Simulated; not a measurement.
input.yaml

```yaml
crystal:
  periodic: [false, false, false]
  atoms:
    - { symbol: Sn, position_ang: [-0.772271, 0.836098, -0.193349] }
    - { symbol: H, position_ang: [0.154935, -0.630743, -0.146773] }
    - { symbol: H, position_ang: [-0.777604, 1.405618, -1.814655] }
    - { symbol: H, position_ang: [-2.367265, 0.469574, 0.331097] }
    - { symbol: H, position_ang: [-0.029813, 1.977109, 0.854055] }
    - { symbol: H, position_ang: [1.401252, -1.629125, 0.306627] }
    - { symbol: Cl, position_ang: [2.390765, -2.428729, 0.662999] }
basis:
  gaussian: { orbitals: def2-mTZVP }
hamiltonian:
  xc: pbe
  dispersion: d4
neb:
  order_check: false
  images: 7
  f_tol: 0.05
  max_iterations: 60
  final_atoms:
    - { symbol: Sn, position_ang: [-0.17858517, 1.02446364, 0.30991193] }
    - { symbol: H, position_ang: [-0.23747519, -2.37799266, -1.19120316] }
    - { symbol: H, position_ang: [0.04674269, 1.05422371, -1.3925823] }
    - { symbol: H, position_ang: [-1.53772077, 0.09203468, 0.79290918] }
    - { symbol: H, position_ang: [-0.15922732, 2.59224613, 1.01424683] }
    - { symbol: H, position_ang: [0.34649867, -2.28886678, -0.72596807] }
    - { symbol: Cl, position_ang: [1.71976609, -0.09630672, 1.19268659] }
  initial_path:
    images:
      - { positions_ang: [[-0.772271, 0.836098, -0.193349], [0.154935, -0.630743, -0.146773], [-0.777604, 1.405618, -1.814655], [-2.367265, 0.469574, 0.331097], [-0.029813, 1.977109, 0.854055], [1.401252, -1.629125, 0.306627], [2.390765, -2.428729, 0.662999]] }
      - { positions_ang: [[-0.66123057, 0.80112194, -0.12836992], [0.05426517, -0.81986445, -0.30329666], [-0.61130915, 1.31230558, -1.75578076], [-2.21911189, 0.36608517, 0.41641982], [0.00291081, 2.00652273, 0.88886468], [1.19222019, -1.60411865, 0.1668447], [2.24225444, -2.06225033, 0.71531913]] }
      - { positions_ang: [[-0.55019014, 0.76614588, -0.06339084], [-0.04640467, -1.0089859, -0.45982031], [-0.4450143, 1.21899315, -1.69690652], [-2.07095877, 0.26259634, 0.50174265], [0.03563462, 2.03593646, 0.92367436], [0.98318838, -1.57911229, 0.0270624], [2.09374388, -1.69577165, 0.76763927]] }
      - { positions_ang: [[-0.43914971, 0.73116982, 0.00158824], [-0.1470745, -1.19810735, -0.61634397], [-0.27871945, 1.12568073, -1.63803229], [-1.92280566, 0.15910751, 0.58706547], [0.06835843, 2.0653502, 0.95848404], [0.77415657, -1.55410594, -0.1127199], [1.94523333, -1.32929298, 0.8199594]] }
      - { positions_ang: [[-0.32810929, 0.69619376, 0.06656731], [-0.24774433, -1.38722879, -0.77286762], [-0.1124246, 1.03236831, -1.57915805], [-1.77465255, 0.05561868, 0.6723883], [0.10108224, 2.09476393, 0.99329372], [0.56512475, -1.52909958, -0.25250219], [1.79672277, -0.9628143, 0.87227954]] }
      - { positions_ang: [[-0.29072826, 0.77826123, 0.12740347], [-0.24517704, -1.63491976, -0.87745151], [-0.07263278, 1.03783216, -1.53251411], [-1.7154196, 0.06472268, 0.70251852], [0.03600485, 2.21913448, 0.998532], [0.51046823, -1.71904138, -0.37086866], [1.7774836, -0.74618741, 0.9523813]] }
      - { positions_ang: [[-0.25334723, 0.8603287, 0.18823962], [-0.24260976, -1.88261073, -0.98203539], [-0.03284095, 1.04329601, -1.48587017], [-1.65618666, 0.07382668, 0.73264874], [-0.02907254, 2.34350503, 1.00377027], [0.45581171, -1.90898318, -0.48923513], [1.75824443, -0.52956051, 1.03248306]] }
      - { positions_ang: [[-0.2159662, 0.94239617, 0.24907577], [-0.24004247, -2.13030169, -1.08661928], [0.00695087, 1.04875986, -1.43922624], [-1.59695371, 0.08293068, 0.76277896], [-0.09414993, 2.46787558, 1.00900855], [0.40115519, -2.09892498, -0.6076016], [1.73900526, -0.31293361, 1.11258483]] }
      - { positions_ang: [[-0.17858517, 1.02446364, 0.30991193], [-0.23747519, -2.37799266, -1.19120316], [0.04674269, 1.05422371, -1.3925823], [-1.53772077, 0.09203468, 0.79290918], [-0.15922732, 2.59224613, 1.01424683], [0.34649867, -2.28886678, -0.72596807], [1.71976609, -0.09630672, 1.19268659]] }
```

Run as:

```bash
$ dft run input.yaml --threads 2 --pin off --max-ram 3072MiB --backend cpu --events-out ev --progress --plain --runs-dir out
```

Hardware: 2 threads of Intel(R) Xeon(R) Platinum 8488C (Sapphire Rapids), with other jobs on the host.

Problem. Roughly how long does this run take, and how much memory?

Solution. 48 s, with a peak of 0.16 GiB, for 10 band iterations.
